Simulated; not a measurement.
Several settings on one geometry of AlMe2(NH2) (C2H8AlN) (that of the charge 0 singlet, PBE-D4/def2-SVP). The program on 4 threads of Arm Neoverse V2 on a shared host; times are rough.

```xyz
12

Al   -0.093   -0.159    0.001
C     1.876   -0.221   -0.012
H     2.280   -1.254   -0.043
H     2.297    0.274    0.890
H     2.289    0.326   -0.887
C    -1.117    1.523    0.006
H    -2.215    1.366    0.042
H    -0.897    2.127   -0.901
H    -0.842    2.158    0.876
N    -0.994   -1.706    0.009
H    -0.570   -2.637    0.001
H    -2.013   -1.797    0.018
```

Totals from different functionals, basis sets or treatments of relativity can't be compared as stabilities.

The 6-31G sets use Cartesian d functions.

Problem. Give the basis size and estimate the energy, ⟨S²⟩, dipole and time of these runs.

```csv
run,method,charge,state,further keys
1,UKS r2SCAN0-D3(BJ)/def2-mTZVPP,0,singlet,scf: {omitted_lower_state_checks: [starts]}
2,RKS r2SCAN50/cc-pVDZ,0,singlet,scf: {lower_state_search: off}
3,UKS B97M-V/6-31G*,0,singlet,scf: {lower_state_search: light}; forces asked
4,RKS ωPBEh/6-31G,0,singlet,scf: {lower_state_search: off}; forces asked
```

Solution. 
| run | functions | energy (Eh) | ⟨S²⟩ | dipole (D) | wall time |
| --- | --- | --- | --- | --- | --- |
| 1 | 124 | -378.1867 | 0.00 | – | 3.5 s |
| 2 | 100 | -378.1165 | – | – | 1.1 s |
| 3 | 80 | -378.1652 | 0.00 | 0.76 | 5.5 s |
| 4 | 56 | -377.9412 | – | 0.66 | 0.75 s |
